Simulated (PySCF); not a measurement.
## The third ionisation energy along group 16

Calculated with PySCF 2.14 from differences of total energies of unrestricted determinants, without spin-orbit coupling. Values in eV. The last column holds reference values (NIST; (s) semi-empirical, (t) theoretical, else measured). Unmarked ones compare directly (S terms, centres of terms, or small fine structure); those marked * lie between the lowest fine-structure levels and include a spin-orbit shift.

```csv
element,configurations,LDA,PBE0,r2SCAN,MP2 (valence),SCS-MP2 (valence),CCSD(T) (valence),reference
"O (aug-cc-pVTZ with one added diffuse shell each of s, p, d, f type, non-relativistic)",[He] 2s2 2p2 → [He] 2s2 2p1,55.389,55.277,55.578,54.967,54.823,54.763,54.936 (s) *
"S (aug-cc-pV(T+d)Z with one added diffuse shell each of s, p, d, f type, non-relativistic)",[Ne] 3s2 3p2 → [Ne] 3s2 3p1,34.877,34.877,35.030,34.638,34.543,34.714,34.86 ± 0.04 (s) *
"Se (aug-cc-pVTZ-PP with one added diffuse shell each of s, d, f type with ECP10MDF, ECP)",[Ar] 3d10 4s2 4p2 → [Ar] 3d10 4s2 4p1,31.643,31.554,31.783,31.394,31.317,31.451,31.697 ± 0.019 *
"Te (aug-cc-pVTZ-PP with one added diffuse shell each of d, f type with ECP28MDF, ECP)",[Kr] 4d10 5s2 5p2 → [Kr] 4d10 5s2 5p1,27.714,27.564,27.708,27.304,27.242,27.362,27.84 ± 0.04 *
"Po (aug-cc-pVTZ-PP with one added diffuse shell each of d, f type with ECP60MDF, ECP)",[Xe] 4f14 5d10 6s2 6p2 → [Xe] 4f14 5d10 6s2 6p1,26.366,26.185,26.274,25.877,25.822,25.928,27.3 ± 0.7 (s) *
```

For Po a determinant mixes LS terms or the coupling is close to jj, so these rows are model values.

"Valence" correlates the outer s and p shells and, in groups 3 to 12 and the f block, the outer d or f shell, open or full, or the next shell where the ion has no valence electron left; the wider scheme adds the next inner shell.
